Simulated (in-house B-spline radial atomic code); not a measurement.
Inner levels of darmstadtium as electrons are removed. A shift is the extra binding of the orbital against the neutral atom ([Rn] 5f14 6d9 7s1). Computed with an all-electron radial atomic-structure program (B-spline basis): non-relativistic Hartree-Fock, average of the configuration, point nuclei.

This level leaves out relativity, spin-orbit splitting included, which matters for heavy ions.

```csv
ion,configuration,shift of 2p (eV),shift of 2s (eV),shift of 1s (eV),radius of 2p (bohr),radius of 2s (bohr),radius of 1s (bohr),Σ<r²> (bohr²),change of density at nucleus (bohr⁻³)
Ds90+,[Ar] 3d2,8037.77,7962.89,8269.29,0.047616,0.056579,0.013728,0.19792,-4033.07
Ds91+,[Ar] 3d1,8309.73,8229.06,8556.83,0.047577,0.056537,0.013728,0.18371,-3690.17
Ds92+,[Ne] 3s2 3p6,8583.61,8497.02,8846.65,0.047539,0.056495,0.013728,0.16975,-3343.62
Ds93+,[Ne] 3s2 3p5,8831.14,8738.08,9131.38,0.047533,0.056455,0.013726,0.15133,-2980.15
Ds94+,[Ne] 3s2 3p4,9079.98,8980.35,9417.85,0.0475,0.056414,0.013725,0.13314,-2613.66
Ds95+,[Ne] 3s2 3p3,9330.12,9223.83,9706.06,0.047467,0.056373,0.013724,0.11515,-2244.12
Ds96+,[Ne] 3s2 3p2,9581.56,9468.5,9996,0.047434,0.056332,0.013723,0.09738,-1871.55
Ds97+,[Ne] 3s2 3p1,9834.29,9714.38,10287.7,0.047401,0.05629,0.013722,0.079816,-1495.95
Ds98+,[Ne] 3s2,10088.3,9961.46,10581.1,0.047367,0.056248,0.013721,0.062456,-1117.29
Ds99+,[Ne] 3s1,10327.9,10188.4,10850.9,0.04734,0.056247,0.01372,0.04316,-14567
Ds100+,[He] 2s2 2p6,10568.5,10416.2,11122.1,0.047313,0.056225,0.01372,0.024053,-28179.4
Ds101+,[He] 2s2 2p5,11066.4,10838.6,11787.2,0.047133,0.056071,0.013714,0.021208,-27204.3
```

Timing: 13 timed runs behind this took 0.02 to 0.13 s of wall time each (median 0.04 s), on one thread (processor not recorded).
